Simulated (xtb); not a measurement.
xtb input (GFN1-xTB):

```bash
xtb mol.xyz --gfn 1 --sp --chrg 1 --uhf 0
```
mol.xyz:
```
2

Sr    -0.00000000    -0.00000000    -0.38660307
F      0.00000000     0.00000000     1.63232406
```

Output:

```
           -------------------------------------------------
          |                Calculation Setup                |
           -------------------------------------------------

           -------------------------------------------------
          |                 G F N 1 - x T B                 |
           -------------------------------------------------

        Reference                      10.1021/acs.jctc.7b00118
      * Hamiltonian:
        H0-scaling (s, p, d)           1.850000    2.250000    2.000000
        zeta-weighting                 0.000000
      * Dispersion:
        s8                             2.400000
        a1                             0.630000
        a2                             5.000000
        s9                             0.000000
      * Repulsion:
        kExp                           1.500000
        rExp                           1.000000
      * Coulomb:
        alpha                          2.000000
        third order                    atomic
        anisotropic                    false
      * Halogen bond correction:
        rad-scale                      1.300000
        damping                        0.440000

          ...................................................
          :                      SETUP                      :
          :.................................................:
          :  # basis functions                  14          :
          :  # atomic orbitals                  13          :
          :  # shells                            5          :
          :  # electrons                         8          :
          :  # halogen bonds                     0          :
          :  max. iterations                   250          :
          :  Hamiltonian                  GFN1-xTB          :
          :  restarted?                      false          :
          :  GBSA solvation                  false          :
          :  PC potential                    false          :
          :  electronic temp.          300.0000000     K    :
          :  accuracy                    1.0000000          :
          :  -> integral cutoff          0.2500000E+02      :
          :  -> integral neglect         0.1000000E-07      :
          :  -> SCF convergence          0.1000000E-05 Eh   :
          :  -> wf. convergence          0.2000000E-04 e    :
          :  Broyden damping             0.4000000          :
          :  net charge                          1          :
          :  unpaired electrons                  0          :
          ...................................................

 iter      E             dE          RMSdq      gap      omega  full diag
   1     -4.8208720 -0.482087E+01  0.832E+00    1.08       0.0  T
   2     -5.1237819 -0.302910E+00  0.895E+00    9.69       1.0  T
   3     -5.2097318 -0.859499E-01  0.653E+00    5.78       1.0  T
   4     -4.8814663  0.328266E+00  0.323E+01   55.08       1.0  T
   5      4.8997478  0.978121E+01  0.416E+01    0.82       1.0  T
   6     -5.2829839 -0.101827E+02  0.382E+00    3.36       1.0  T
   7     -0.9199475  0.436304E+01  0.281E+01    1.18       1.0  T
   8     -5.1492283 -0.422928E+01  0.743E+00    8.35       1.0  T
   9     -5.2932281 -0.144000E+00  0.170E+00    1.72       1.0  T
  10     -5.2713835  0.218447E-01  0.331E+00    3.71       1.0  T
  11     -4.9597416  0.311642E+00  0.844E+00    1.15       1.0  T
  12     -5.1354722 -0.175731E+00  0.760E+00    9.05       1.0  T
  13     -5.2718707 -0.136399E+00  0.337E+00    3.70       1.0  T
  14     -5.1715014  0.100369E+00  0.524E+00    1.36       1.0  T
  15     -5.2170256 -0.455241E-01  0.507E+00    5.51       1.0  T
  16     -5.3121546 -0.951290E-01  0.373E-01    2.13       1.0  T
  17     -5.3111030  0.105163E-02  0.425E-01    2.03       1.0  T
  18     -5.3090048  0.209817E-02  0.872E-01    2.44       1.0  T
  19     -5.3086927  0.312148E-03  0.850E-01    1.93       1.0  T
  20     -5.3099372 -0.124448E-02  0.715E-01    2.39       1.0  T
  21     -5.3100622 -0.125023E-03  0.666E-01    1.98       1.0  T
  22     -5.3114489 -0.138669E-02  0.418E-01    2.29       1.0  T
  23     -5.3114610 -0.121758E-04  0.392E-01    2.05       1.0  T
  24     -5.3121028 -0.641726E-03  0.164E-01    2.20       1.0  T
  25     -5.3120215  0.813049E-04  0.195E-01    2.10       1.0  T
  26     -5.3122059 -0.184417E-03  0.457E-02    2.16       1.5  T
  27     -5.3121667  0.391423E-04  0.930E-02    2.13       1.0  T
  28     -5.3122010 -0.343057E-04  0.472E-02    2.15       1.5  T
  29     -5.3121924  0.863555E-05  0.610E-02    2.14       1.2  T
  30     -5.3121997 -0.724631E-05  0.489E-02    2.15       1.4  T
  31     -5.3121967  0.294643E-05  0.533E-02    2.14       1.3  T
  32     -5.3122066 -0.991604E-05  0.280E-02    2.16       2.5  T
  33     -5.3122053  0.132993E-05  0.186E-02    2.15       3.8  T
  34     -5.3122059 -0.613913E-06  0.143E-02    2.16       4.9  T
  35     -5.3122068 -0.889931E-06  0.217E-03    2.16      32.6  T
  36     -5.3122068 -0.115838E-07  0.141E-03    2.16      50.1  T
  37     -5.3122068 -0.895087E-08  0.246E-05    2.16    2876.4  T
  38     -5.3122068 -0.280664E-11  0.519E-07    2.16  100000.0  T

   *** convergence criteria satisfied after 38 iterations ***

         #    Occupation            Energy/Eh            Energy/eV
      -------------------------------------------------------------
         1        2.0000           -0.9290232             -25.2800
         2        2.0000           -0.6501943             -17.6927
         3        2.0000           -0.6501943             -17.6927
         4        2.0000           -0.6471145             -17.6089 (HOMO)
         5                         -0.5677844             -15.4502 (LUMO)
         6                         -0.4051543             -11.0248
         7                         -0.4051543             -11.0248
         8                         -0.3927074             -10.6861
         9                         -0.3927074             -10.6861
       ...                                ...                  ...
        13                         -0.2315233              -6.3001
      -------------------------------------------------------------
                  HL-Gap            0.0793301 Eh            2.1587 eV
             Fermi-level           -0.6074495 Eh          -16.5295 eV

 SCC (total)                   0 d,  0 h,  0 min,  0.006 sec
 SCC setup                      ...        0 min,  0.000 sec (  2.667%)
 Dispersion                     ...        0 min,  0.000 sec (  1.000%)
 classical contributions        ...        0 min,  0.000 sec (  0.499%)
 integral evaluation            ...        0 min,  0.001 sec ( 15.276%)
 iterations                     ...        0 min,  0.004 sec ( 67.116%)
 molecular gradient             ...        0 min,  0.001 sec ( 10.708%)
 printout                       ...        0 min,  0.000 sec (  2.310%)

         :::::::::::::::::::::::::::::::::::::::::::::::::::::
         ::                     SUMMARY                     ::
         :::::::::::::::::::::::::::::::::::::::::::::::::::::
         :: total energy              -5.307466695223 Eh    ::
         :: gradient norm              0.014311036917 Eh/a0 ::
         :: HOMO-LUMO gap              2.158683028181 eV    ::
         ::.................................................::
         :: SCC energy                -5.312206819959 Eh    ::
         :: -> electrostatic           0.176923574341 Eh    ::
         :: repulsion energy           0.004932203555 Eh    ::
         :: dispersion energy         -0.000192078819 Eh    ::
         :: halogen bond corr.         0.000000000000 Eh    ::
         :: add. restraining           0.000000000000 Eh    ::
         :: total charge               1.000000000000 e     ::
Note: The following floating-point exceptions are signalling: IEEE_INVALID_FLAG IEEE_UNDERFLOW_FLAG IEEE_DENORMAL
normal termination of xtb
         :::::::::::::::::::::::::::::::::::::::::::::::::::::

           -------------------------------------------------
          |                Property Printout                |
           -------------------------------------------------

    * Orbital Energies and Occupations

         #    Occupation            Energy/Eh            Energy/eV
      -------------------------------------------------------------
         1        2.0000           -0.9290232             -25.2800
         2        2.0000           -0.6501943             -17.6927
         3        2.0000           -0.6501943             -17.6927
         4        2.0000           -0.6471145             -17.6089 (HOMO)
         5                         -0.5677844             -15.4502 (LUMO)
         6                         -0.4051543             -11.0248
         7                         -0.4051543             -11.0248
         8                         -0.3927074             -10.6861
         9                         -0.3927074             -10.6861
        10                         -0.3900605             -10.6141
        11                         -0.3604894              -9.8094
        12                         -0.3604894              -9.8094
        13                         -0.2315233              -6.3001
      -------------------------------------------------------------
                  HL-Gap            0.0793301 Eh            2.1587 eV
             Fermi-level           -0.6074495 Eh          -16.5295 eV

  Mulliken/CM5 charges         n(s)   n(p)   n(d)
     1Sr    1.32866  1.53545   0.236  0.037  0.398
     2F    -0.32866 -0.53545   1.835  5.493  0.000

Wiberg/Mayer (AO) data.
largest (>0.10) Wiberg bond orders for each atom

 ---------------------------------------------------------------------------
     #   Z sym  total        # sym  WBO       # sym  WBO       # sym  WBO
 ---------------------------------------------------------------------------
     1  38 Sr   1.216 --     2 F    1.216
     2   9 F    1.216 --     1 Sr   1.216
 ---------------------------------------------------------------------------

Topologies differ in total number of bonds
Writing topology from bond orders to xtbtopo.mol

 dipole moment from electron density (au)
     X       Y       Z
  -0.0000   0.0000  -3.0683  total (Debye):    7.799

           -------------------------------------------------
          | TOTAL ENERGY               -5.307466695223 Eh   |
          | GRADIENT NORM               0.014311036917 Eh/α |
          | HOMO-LUMO GAP               2.158683028181 eV   |
           -------------------------------------------------

------------------------------------------------------------------------
------------------------------------------------------------------------
 total:
 SCF:
```
